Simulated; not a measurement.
Species: Ag I. Configuration: [Kr] 4d8 5s1 4f2 (not the ground configuration). Method: scalar-relativistic Kohn-Sham, B86b exchange with PBE correlation, spin-polarised, spherical densities, point nucleus; open shells are filled with parallel spins first (spin-orbit coupling, left out, can overturn this in heavy ions); computed with a radial shooting solver on a logarithmic mesh with Libxc functionals.

Normalised radial functions P(r) = r R(r), r in bohr:

r	4p up
0.001743	0.0021
0.002862	0.0050
0.004662	0.0118
0.007656	0.0281
0.01247	0.0637
0.02048	0.1366
0.03337	0.2564
0.05436	0.3861
0.08926	0.3582
0.1454	-0.0507
0.2388	-0.5905
0.389	-0.2765
0.6388	0.8447
1.041	1.0664
1.695	0.3983
2.784	0.0420
4.535	0.0008
7.447	0.0000
12.13	0.0000
19.92	0.0000
32.45	0.0000

4p up: eigenvalue -80.470 eV, 2 radial nodes at r = 0.139, 0.443 bohr, <r> = 0.989 bohr, 90 % of the charge inside 1.46 bohr.

Timing: the calculation behind this took 0.36 s (wall time) on one thread (processor not recorded).
